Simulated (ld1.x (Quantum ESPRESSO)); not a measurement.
# dysprosium (Dy) ultrasoft: all-electron and pseudo phase curves

ld1.x (Quantum ESPRESSO) 7.5 input, shortened:

```
&input
   title='Dy', zed=66., rel=1, dft='PBE', iswitch=3,
   config='[Xe] 4f9 5d0 6s0 6p0'
 /
 &inputp
   pseudotype=3, tm=.true., lloc=-1, rcloc=1.25,
   nlcc=.true.,
   which_augfun='PSQ', rmatch_augfun=1.20
 /
8
5S  1  0   2.00   0.00  1.60  2.00  0.0
6S  2  0   0.00   0.00  1.60  2.00  0.0
5P  2  1   6.00   0.00  1.85  2.15  0.0
6P  3  1   0.00   0.00  1.85  2.15  0.0
5D  3  2   0.00   0.00  2.20  2.40  0.0
5D  3  2   0.00   0.90  2.20  2.40  0.0
4F  4  3   9.00   0.00  1.20  1.30  0.0
4F  4  3   0.00   0.05  1.20  1.30  0.0
 &test
   configts(1)='4f9 5s2 5p6 5d0 6s0 6p0'
 /
```

The phase is arctan(r·u′/u) with u = r·R(r), unwrapped; energies in Ry, scanned from -8 to 5 Ry. A pole is an energy at which the radial function vanishes at the test radius. The pseudo phase is shifted by a multiple of π to meet the all-electron one at the reference energy, and phase errors are pseudo minus all-electron; the curves can meet again beyond the range given. Levels narrower than the energy grid can be missing from the lists of poles.

```tsv
channel	radius (bohr)	reference energy (Ry)	poles, all-electron	poles, pseudo	unbroken range about the reference energy with phases within 0.05 rad	phase error 1 Ry above the reference energy (rad)
s	2.60	-1.70	-5.66, 1.98	-5.66	below 1.9	+0.003
p	2.60	-1.28	-3.68, 3.66	-3.68, 3.08	below 3.7	-0.012
d	2.60	-1.83	-0.89	-0.89	below 2.3	-0.001
f	2.60	-2.55	-2.52, 2.51	-2.52, 2.51	the whole range	+0.000
```

The ghost test of this file was not conclusive. Its overlap operator is not positive definite in a basis up to 400 Ry (lowest eigenvalue s -1.34, p -0.04, d -0.20), so the file is unfit for use: the generalised eigenproblem breaks down once the basis is large enough, and its test numbers describe a broken file.

Phases in the f channel:

| E (Ry) | all-electron | pseudo |
| --- | --- | --- |
| -8.00 | 1.426 | 1.426 |
| -7.52 | 1.421 | 1.421 |
| -7.04 | 1.415 | 1.415 |
| -6.56 | 1.409 | 1.409 |
| -6.08 | 1.401 | 1.401 |
| -5.60 | 1.393 | 1.393 |
| -5.12 | 1.383 | 1.383 |
| -4.64 | 1.371 | 1.371 |
| -4.16 | 1.356 | 1.356 |
| -3.68 | 1.337 | 1.337 |
| -3.20 | 1.306 | 1.306 |
| -2.72 | 1.196 | 1.196 |
| -2.24 | -1.818 | -1.818 |
| -1.76 | -1.895 | -1.895 |
| -1.28 | -1.979 | -1.979 |
| -0.80 | -2.122 | -2.122 |
| -0.32 | -2.450 | -2.450 |
| 0.16 | -3.303 | -3.303 |
| 0.64 | -4.124 | -4.124 |
| 1.12 | -4.437 | -4.437 |
| 1.60 | -4.577 | -4.577 |
| 2.08 | -4.660 | -4.660 |
| 2.56 | -4.718 | -4.718 |
| 3.04 | -4.767 | -4.767 |
| 3.52 | -4.816 | -4.816 |
| 4.00 | -4.871 | -4.871 |
| 4.48 | -4.947 | -4.947 |
| 4.96 | -5.079 | -5.078 |

Run time: the calculation behind this took 1.8 s on one thread (processor not recorded).
